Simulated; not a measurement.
Species: the praseodymium ion Pr+. Configuration: [Xe] 4f3 6s1.

All-electron calculation, scalar-relativistic Kohn-Sham, PBEsol, spin-polarised, spherical densities, finite nucleus; open shells are filled with parallel spins first (spin-orbit coupling, left out, can overturn this in heavy ions); Fermi nuclear charge, rms radius 4.8919 fm. Program: a radial shooting solver on a logarithmic mesh with Libxc functionals.

Energy parts (eV):
total: -251250.29
kinetic: 266801.49
electron-nucleus: -609320.87
Hartree: 97044.39
exchange-correlation: -5775.30

Orbitals (lengths in bohr, moments of r in powers of bohr; r(max) is where P^2 peaks; r(90%) holds 90 % of the orbital's charge):
1s up: occ. 1; eigenvalue (eV) -41798.97; <r^2> 0.0007901; r(90%) 0.0435; <r> 0.02410; r(max) 0.01542
1s down: occ. 1; eigenvalue (eV) -41798.96; <r^2> 0.0007901; r(90%) 0.0435; <r> 0.02410; r(max) 0.01542
2s up: occ. 1; eigenvalue (eV) -6729.481; <r^2> 0.01254; r(90%) 0.159; <r> 0.1031; r(max) 0.08729
2s down: occ. 1; eigenvalue (eV) -6729.466; <r^2> 0.01254; r(90%) 0.159; <r> 0.1031; r(max) 0.08729
2p up: occ. 3; eigenvalue (eV) -6023.243; <r^2> 0.01001; r(90%) 0.147; <r> 0.09056; r(max) 0.07028
2p down: occ. 3; eigenvalue (eV) -6023.233; <r^2> 0.01001; r(90%) 0.147; <r> 0.09056; r(max) 0.07028
3s up: occ. 1; eigenvalue (eV) -1456.183; <r^2> 0.08486; r(90%) 0.400; <r> 0.2725; r(max) 0.2492
3s down: occ. 1; eigenvalue (eV) -1455.440; <r^2> 0.08480; r(90%) 0.400; <r> 0.2724; r(max) 0.2492
3p up: occ. 3; eigenvalue (eV) -1232.458; <r^2> 0.08487; r(90%) 0.405; <r> 0.2706; r(max) 0.2440
3p down: occ. 3; eigenvalue (eV) -1231.719; <r^2> 0.08480; r(90%) 0.405; <r> 0.2705; r(max) 0.2439
3d up: occ. 5; eigenvalue (eV) -917.9643; <r^2> 0.07223; r(90%) 0.387; <r> 0.2476; r(max) 0.2005
3d down: occ. 5; eigenvalue (eV) -917.3876; <r^2> 0.07215; r(90%) 0.387; <r> 0.2475; r(max) 0.2005
4s up: occ. 1; eigenvalue (eV) -294.5184; <r^2> 0.4378; r(90%) 0.895; <r> 0.6229; r(max) 0.5791
4s down: occ. 1; eigenvalue (eV) -292.4669; <r^2> 0.4374; r(90%) 0.894; <r> 0.6226; r(max) 0.5789
4p up: occ. 3; eigenvalue (eV) -221.4320; <r^2> 0.4952; r(90%) 0.960; <r> 0.6599; r(max) 0.6046
4p down: occ. 3; eigenvalue (eV) -219.3548; <r^2> 0.4948; r(90%) 0.960; <r> 0.6596; r(max) 0.6044
4d up: occ. 5; eigenvalue (eV) -116.9040; <r^2> 0.6150; r(90%) 1.10; <r> 0.7279; r(max) 0.6360
4d down: occ. 5; eigenvalue (eV) -114.7920; <r^2> 0.6149; r(90%) 1.10; <r> 0.7277; r(max) 0.6355
4f up: occ. 3; eigenvalue (eV) -7.7394; <r^2> 1.873; r(90%) 2.07; <r> 1.160; r(max) 0.6932
4f down: occ. 0; eigenvalue (eV) -5.8609; <r^2> 2.047; r(90%) 2.17; <r> 1.202; r(max) 0.6938
5s up: occ. 1; eigenvalue (eV) -45.4480; <r^2> 2.541; r(90%) 2.16; <r> 1.503; r(max) 1.349
5s down: occ. 1; eigenvalue (eV) -43.9750; <r^2> 2.574; r(90%) 2.18; <r> 1.513; r(max) 1.357
5p up: occ. 3; eigenvalue (eV) -27.7724; <r^2> 3.510; r(90%) 2.58; <r> 1.758; r(max) 1.530
5p down: occ. 3; eigenvalue (eV) -26.5515; <r^2> 3.553; r(90%) 2.59; <r> 1.770; r(max) 1.541
6s up: occ. 1; eigenvalue (eV) -8.4811; <r^2> 18.00; r(90%) 5.77; <r> 4.010; r(max) 3.585

The highest occupied level is 4f up at -7.739 eV. The density falls to 0.001 e/bohr^3 at r = 4.62 bohr. The electron density at the nucleus is 4.33e+05 e/bohr^3 (large components only). Summed over all electrons, <r^2> = 61.41 bohr^2, which gives a Langevin (diamagnetic) susceptibility term of -48.6 x 10^-6 cm^3/mol. For comparison, the ionisation energy in NIST's Atomic Spectra Database is 10.63 eV (semi-empirical). In exact Kohn-Sham theory the highest level is minus the ionisation energy, but local and semilocal functionals leave it too shallow, through self-interaction and a potential that decays too fast; potentials with the right tail come closer. The spin density at the nucleus is 22.35 e/bohr^3 (1s 0.09, 2s -0.17, 3s -3.80, 4s -0.58, 5s 4.26, 6s 22.55). Spin moment in Bohr magnetons: 4.

Time and hardware: the run behind this took 0.32 s of wall time on one thread (processor not recorded).
